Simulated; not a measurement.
Two spin states of each member, X–O+ and X–S+. All species are isolated molecules in the gas phase. Strings in code marks are SMILES.

Quantity: adiabatic spin-state energy, in kcal/mol. Coupled cluster starts from unrestricted HF for open shells and from restricted HF for singlets.

Level 1: frozen-core CCSD(T)/cc-pVTZ // B3LYP-D3(BJ)/def2-TZVP
Level 2: B3LYP/cc-pVTZ // B3LYP-D3(BJ)/def2-TZVP
Level 3: PBE/cc-pVTZ // B3LYP-D3(BJ)/def2-TZVP
Level 4: PBE0/cc-pVTZ // B3LYP-D3(BJ)/def2-TZVP

| species | level 1 | level 2 | level 3 | level 4 |
|---|---|---|---|---|
| `N[S+]`: multiplicity 3 minus multiplicity 1 | 13.5 | [?] | 9.76 | [?] |
| `[O+]S`: multiplicity 3 minus multiplicity 1 | 25.2 | 18.2 | 18.9 | 16.5 |
| `[C-]#[N+][S+]`: multiplicity 3 minus multiplicity 1 | -22.0 | -26.4 | [?] | -29.3 |

### Question
What belongs in the gaps?

### Answer

- `N[S+]`: multiplicity 3 minus multiplicity 1, level 2: 8.75
- `N[S+]`: multiplicity 3 minus multiplicity 1, level 4: 6.49
- `[C-]#[N+][S+]`: multiplicity 3 minus multiplicity 1, level 3: -26.2
